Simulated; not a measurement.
Reactions of AlBrClHS, SMILES `[SH][Al]([Cl])[Br]`.

Computed with an electronic-structure code on PBE0-D4/def2-TZVP structures; ΔE is electronic, products minus reactants. CCSD(T)/CBS is the MP2 limit (def2-TZVPP, def2-QZVPP) plus CCSD(T) − MP2 in def2-TZVPP, frozen cores. This one scheme is used for every species, atoms too. Functionals use def2-TZVPP. No spin–orbit coupling; open shells (•) take unrestricted orbitals. Spin–orbit coupling would lower the free atoms: a little for Al, Cl, S; clearly for Br. Elements past krypton have def2 core potentials. Bonds to Br, Ge, Hf are less sure, by a few kJ/mol each and by 10 to 20 or more in all where they break to atoms, as the def2 sets lack core-valence functions. Scalar relativity is left out up to krypton. One conformer a species, not always the lowest. Close contacts that the SMILES don't draw, and that count in the energies: O···B 1.68 Å in `BCO`; Br···B 2.32 Å in `BCBr`.

```json
{"reaction": "`[SH][Al]([Cl])[Br]` + `OC[BH][AlH2]` → `[AlH2][BH][Al]([Cl])[Br]` + `OCS`", "CCSD(T)/CBS(def2) (kcal/mol)": "37.0"}
{"reaction": "`[SH][Al]([Cl])[Br]` + `[OH][Hf]([F])([Cl])[Cl]` → `[SH][Al]([Cl])[Cl]` + `[OH][Hf]([F])([Cl])[Br]`", "CCSD(T)/CBS(def2) (kcal/mol)": "?"}
{"reaction": "`[SH][Al]([Cl])[Br]` + `BCO` → `[OH][Al]([SH])[Cl]` + `BCBr`", "CCSD(T)/CBS(def2) (kcal/mol)": "?"}
{"reaction": "`[SH][Al]([Cl])[Br]` + silanol → `[SiH3][O][Al]([Cl])[Br]` + H₂S", "CCSD(T)/CBS(def2) (kcal/mol)": "-10.6"}
{"reaction": "`[SH][Al]([Cl])[Br]` + silanol → `[SiH3][O][Al]([SH])[Cl]` + HBr", "CCSD(T)/CBS(def2) (kcal/mol)": "0.3"}
{"reaction": "`[SH][Al]([Cl])[Br]` + H–F → `[F][Al]([SH])[Br]` + HCl", "CCSD(T)/CBS(def2) (kcal/mol)": "-4.3"}
{"reaction": "`[SH][Al]([Cl])[Br]` + NH₃ → `[NH2][Al]([Cl])[Br]` + H₂S", "CCSD(T)/CBS(def2) (kcal/mol)": "4.4"}
{"reaction": "`[SH][Al]([Cl])[Br]` → Al• + Br• + Cl• + H• + S•", "CCSD(T)/CBS(def2) (kcal/mol)": "?"}
{"reaction": "`[SH][Al]([Cl])[Br]` + `[CH3][Ge][Br]` → `[CH3][Al]([SH])[Cl]` + `[Br][Ge][Br]`", "CCSD(T)/CBS(def2) (kcal/mol)": "2.4"}
{"reaction": "`[SH][Al]([Cl])[Br]` → `[SH][Al][Cl]`• + Br•", "CCSD(T)/CBS(def2) (kcal/mol)": "107.1"}
```

**Question.** Fill in the missing values. (Best estimate.)

**Answer.** The calculation gave: `[SH][Al]([Cl])[Br]` + `[OH][Hf]([F])([Cl])[Cl]` → `[SH][Al]([Cl])[Cl]` + `[OH][Hf]([F])([Cl])[Br]`: -0.1 kcal/mol; `[SH][Al]([Cl])[Br]` + `BCO` → `[OH][Al]([SH])[Cl]` + `BCBr`: -8.9 kcal/mol; `[SH][Al]([Cl])[Br]` → Al• + Br• + Cl• + H• + S•: +366.2 kcal/mol.

Largest T1 diagnostic: 0.018, for Al•.

Wall-clock times of runs on species here (2 to 10 atoms): PBE0-D4/def2-TZVPP single point (24 runs), 0.15 to 30 s each on 2 to 4 threads; CCSD(T)/def2-QZVPP single point (7 runs), 0.75 s to 2.1 min each on 2 threads, plus one NVIDIA H100 GPU for 2 of the runs; MP2/def2-QZVPP single point (17 runs), 4.3 to 32 s each on 2 to 4 threads; PBE0-D4/def2-TZVP relaxation (24 runs), 0.6 s to 6.1 min each on 2 to 4 threads; CCSD(T)/def2-TZVPP single point (24 runs), 0.25 s to 4 min each on 2 to 4 threads, plus one NVIDIA H100 GPU for 4 of the runs; PBE0-D4/def2-TZVP vibrational analysis (23 runs), 1.2 s to 3.2 min each on 2 to 4 threads. They ran on various AMD EPYC, Arm Neoverse and Intel Xeon processors (where recorded). Some hosts and some GPUs were shared, so the times are rough. The program was a development build.
